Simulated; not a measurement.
## Molecular dynamics of C₂H₃NOTe

Input:

```yaml
crystal:
  periodic: [false, false, false]
  atoms:
    - { symbol: "N", position_ang: [-0.655131, 1.225361, 1.410256] }
    - { symbol: C, position_ang: [-0.246412, 0.590867, 0.404934] }
    - { symbol: O, position_ang: [0.364431, -0.688946, 0.620481] }
    - { symbol: C, position_ang: [0.482101, -1.30785, -1.097101] }
    - { symbol: Te, position_ang: [-0.071119, 0.774568, -1.727201] }
    - { symbol: H, position_ang: [-1.082553, 2.130337, 1.171868] }
    - { symbol: H, position_ang: [1.599843, -1.351152, -1.177616] }
    - { symbol: H, position_ang: [-0.299059, -1.430287, 0.338579] }
magnetization:
  spin_polarized: true
basis:
  gaussian: { orbitals: def2-SVP }
hamiltonian:
  xc: pbe
  dispersion: d4
md:
  timestep: 0.5
  n_steps: 200
  ensemble: nve
  temperature: 100.0
  initial_velocities: maxwell_boltzmann
  seed: 4976
```

Command:

```bash
$ dft run input.yaml --threads 2 --pin off --max-ram 3072MiB --backend cpu --events-out ev --progress --plain --runs-dir out
```

It starts at the highest image of a converged band. Of that band: Neighbouring images differ by up to 1.3 eV, so the band resolves the path poorly. A vibrational analysis at the climbing image gives one clearly imaginary mode, 857i cm⁻¹: a first-order saddle point.

Output, in part (step lines, the closing report, with atoms numbered from 0):

```
md step     0: t =     0.00 fs  T =   100.0 K  F+E_penalty+E_count = -12937.22677875 eV  E_kin = 0.077556 eV  conserved = -12937.14922275 eV  (47 SCF iters)
md step     1: t =     0.50 fs  T =    97.4 K  F+E_penalty+E_count = -12937.22473433 eV  E_kin = 0.075536 eV  conserved = -12937.14919868 eV  (38 SCF iters)
md step     2: t =     1.00 fs  T =    90.1 K  F+E_penalty+E_count = -12937.21901276 eV  E_kin = 0.069903 eV  conserved = -12937.14910997 eV  (38 SCF iters)
md step     3: t =     1.50 fs  T =    80.0 K  F+E_penalty+E_count = -12937.21103680 eV  E_kin = 0.062056 eV  conserved = -12937.14898037 eV  (39 SCF iters)
md step     4: t =     2.00 fs  T =    69.6 K  F+E_penalty+E_count = -12937.20284557 eV  E_kin = 0.053992 eV  conserved = -12937.14885354 eV  (39 SCF iters)
md step     5: t =     2.50 fs  T =    61.4 K  F+E_penalty+E_count = -12937.19641908 eV  E_kin = 0.047643 eV  conserved = -12937.14877581 eV  (38 SCF iters)
md step     6: t =     3.00 fs  T =    57.0 K  F+E_penalty+E_count = -12937.19297065 eV  E_kin = 0.044197 eV  conserved = -12937.14877371 eV  (30 SCF iters)
md step     7: t =     3.50 fs  T =    56.3 K  F+E_penalty+E_count = -12937.19254259 eV  E_kin = 0.043702 eV  conserved = -12937.14884017 eV  (37 SCF iters)
[... lines left out ...]
Total energy: -12939.75669537 eV, -475.5272876729 hartree
Atom 0 at    -0.540635     1.222540     1.441078 Å, force    -0.850071     2.033052     1.831034 eV/Å
Atom 1 at    -0.283352     0.502547     0.483837 Å, force     0.242430     0.304159    -1.190061 eV/Å
Atom 2 at     0.116780    -0.728218     0.659145 Å, force     1.090658    -2.469949    -3.182741 eV/Å
Atom 3 at     0.670100    -1.093065    -0.912789 Å, force    -0.904003     1.456401     2.617921 eV/Å
Atom 4 at    -0.072150     0.767368    -1.751389 Å, force    -0.025806     0.671153     0.101868 eV/Å
Atom 5 at    -0.810142     2.196258     1.284114 Å, force    -0.077913    -0.056081    -0.008293 eV/Å
Atom 6 at     1.768888    -1.015914    -0.645897 Å, force    -0.866593    -1.155027    -0.966832 eV/Å
Atom 7 at    -0.070281    -1.764397    -1.421851 Å, force     1.391297    -0.783709     0.797105 eV/Å
Dipole moment:     0.109348     0.003248    -0.446756 e Å
```

The steps, from the saved trajectory:

```json
{"time (fs)": "0.0", "T (K)": "100", "potential energy less start (eV)": "0.000", "conserved less start (meV/atom)": "0.00"}
{"time (fs)": "3.0", "T (K)": "57", "potential energy less start (eV)": "0.034", "conserved less start (meV/atom)": "0.06"}
{"time (fs)": "6.0", "T (K)": "57", "potential energy less start (eV)": "0.033", "conserved less start (meV/atom)": "0.02"}
{"time (fs)": "9.0", "T (K)": "46", "potential energy less start (eV)": "0.042", "conserved less start (meV/atom)": "0.05"}
{"time (fs)": "12.0", "T (K)": "114", "potential energy less start (eV)": "-0.011", "conserved less start (meV/atom)": "0.05"}
{"time (fs)": "15.0", "T (K)": "282", "potential energy less start (eV)": "-0.140", "conserved less start (meV/atom)": "0.13"}
{"time (fs)": "18.0", "T (K)": "1065", "potential energy less start (eV)": "-0.746", "conserved less start (meV/atom)": "0.25"}
{"time (fs)": "21.0", "T (K)": "2973", "potential energy less start (eV)": "-2.230", "conserved less start (meV/atom)": "-0.28"}
{"time (fs)": "24.0", "T (K)": "3413", "potential energy less start (eV)": "-2.575", "conserved less start (meV/atom)": "-0.62"}
{"time (fs)": "27.0", "T (K)": "1931", "potential energy less start (eV)": "-1.419", "conserved less start (meV/atom)": "0.08"}
{"time (fs)": "30.0", "T (K)": "1510", "potential energy less start (eV)": "-1.093", "conserved less start (meV/atom)": "0.03"}
{"time (fs)": "33.0", "T (K)": "2146", "potential energy less start (eV)": "-1.588", "conserved less start (meV/atom)": "-0.11"}
{"time (fs)": "36.0", "T (K)": "2142", "potential energy less start (eV)": "-1.593", "conserved less start (meV/atom)": "-1.20"}
{"time (fs)": "39.0", "T (K)": "2758", "potential energy less start (eV)": "-2.076", "conserved less start (meV/atom)": "-1.88"}
{"time (fs)": "42.0", "T (K)": "1857", "potential energy less start (eV)": "-1.361", "conserved less start (meV/atom)": "0.10"}
{"time (fs)": "45.0", "T (K)": "2015", "potential energy less start (eV)": "-1.486", "conserved less start (meV/atom)": "-0.09"}
{"time (fs)": "48.0", "T (K)": "3104", "potential energy less start (eV)": "-2.332", "conserved less start (meV/atom)": "-0.27"}
{"time (fs)": "51.0", "T (K)": "3151", "potential energy less start (eV)": "-2.372", "conserved less start (meV/atom)": "-0.72"}
{"time (fs)": "54.0", "T (K)": "2262", "potential energy less start (eV)": "-1.681", "conserved less start (meV/atom)": "-0.61"}
{"time (fs)": "57.0", "T (K)": "1500", "potential energy less start (eV)": "-1.086", "conserved less start (meV/atom)": "-0.03"}
{"time (fs)": "60.0", "T (K)": "1846", "potential energy less start (eV)": "-1.354", "conserved less start (meV/atom)": "0.07"}
{"time (fs)": "63.0", "T (K)": "2930", "potential energy less start (eV)": "-2.206", "conserved less start (meV/atom)": "-1.29"}
{"time (fs)": "66.0", "T (K)": "2634", "potential energy less start (eV)": "-1.977", "conserved less start (meV/atom)": "-1.39"}
{"time (fs)": "69.0", "T (K)": "1340", "potential energy less start (eV)": "-0.961", "conserved less start (meV/atom)": "0.12"}
{"time (fs)": "72.0", "T (K)": "2158", "potential energy less start (eV)": "-1.597", "conserved less start (meV/atom)": "-0.04"}
{"time (fs)": "75.0", "T (K)": "3156", "potential energy less start (eV)": "-2.378", "conserved less start (meV/atom)": "-1.00"}
{"time (fs)": "78.0", "T (K)": "3476", "potential energy less start (eV)": "-2.630", "conserved less start (meV/atom)": "-1.52"}
{"time (fs)": "81.0", "T (K)": "1792", "potential energy less start (eV)": "-1.310", "conserved less start (meV/atom)": "0.21"}
{"time (fs)": "84.0", "T (K)": "1470", "potential energy less start (eV)": "-1.063", "conserved less start (meV/atom)": "-0.07"}
{"time (fs)": "87.0", "T (K)": "1936", "potential energy less start (eV)": "-1.425", "conserved less start (meV/atom)": "-0.05"}
{"time (fs)": "90.0", "T (K)": "2033", "potential energy less start (eV)": "-1.502", "conserved less start (meV/atom)": "-0.41"}
{"time (fs)": "93.0", "T (K)": "2071", "potential energy less start (eV)": "-1.535", "conserved less start (meV/atom)": "-0.74"}
{"time (fs)": "96.0", "T (K)": "1887", "potential energy less start (eV)": "-1.385", "conserved less start (meV/atom)": "0.08"}
{"time (fs)": "99.0", "T (K)": "2978", "potential energy less start (eV)": "-2.235", "conserved less start (meV/atom)": "-0.35"}
```

The run went to its last step. The conserved energy stayed within 2.1 meV per atom of its start (net change -0.68 meV per atom), so the integration is sound. The system heated up, since it started high on the potential surface and ran downhill. A run of 0.1 ps of so small a system gives no equilibrium averages. The orbitals stay closed-shell, which can raise the energy where a bond breaks towards radicals; this wasn't checked here.

The step under study would form O3–H8 and break C4–H8. These pairs go: O3–H8 1.03 → 2.33 Å, C4–H8 1.64 → 1.12 Å. In the last frame they stand as before the step (other bonds may differ from the relaxed reactants and products). These pairs come and go: their bonding changes 12 times, last at 86 of 100 fs, so the outcome isn't settled. It ends as one piece, C2H3NOTe. Pairs count as bonded within 1.25 times the sum of covalent radii (0.12 Å more for H–H).

Last frame:

```xyz
8
Properties=species:S:1:pos:R:3
N -0.541 1.222 1.441
C -0.283 0.502 0.484
O 0.117 -0.728 0.659
C 0.670 -1.093 -0.913
Te -0.072 0.767 -1.751
H -0.810 2.196 1.284
H 1.769 -1.016 -0.646
H -0.070 -1.764 -1.422
```

The run took 10 min on 2 threads of Arm Neoverse V1, on a shared host, peak memory 0.16 GiB.
